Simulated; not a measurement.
Input:
A basis named .json is the Basis Set Exchange file of that set.

Input:
```yaml
crystal:
  periodic: [false, false, false]
  atoms:
    - {symbol: Mo, position_ang: [-0.00000000, -0.00000000, -0.03962015]}
    - {symbol: H, position_ang: [0.00000000, 0.00000000, 1.66404644]}
basis:
  gaussian:
    orbitals: def2-QZVPPD.json
    fitting: {mean_field: def2-universal-jkfit, correlation: def2-QZVPPD-RIFIT.json}
total_charge: 1
magnetization: {spin_polarized: true, initial_magnetization: 4}
correlation: {method: mp2, electrons: outside_noble_gas}
```

Q: Which total energy does the run end on?

A: -67.95390 Eh (RI-MP2/def2-QZVPPD). The basis has 114 functions.

This state (charge 1, quintet) is run at the relaxed geometry of the species with charge 0 and multiplicity 4.

The determinant is spin-contaminated: <S^2> is 6.11 against 6.00 for a pure state.
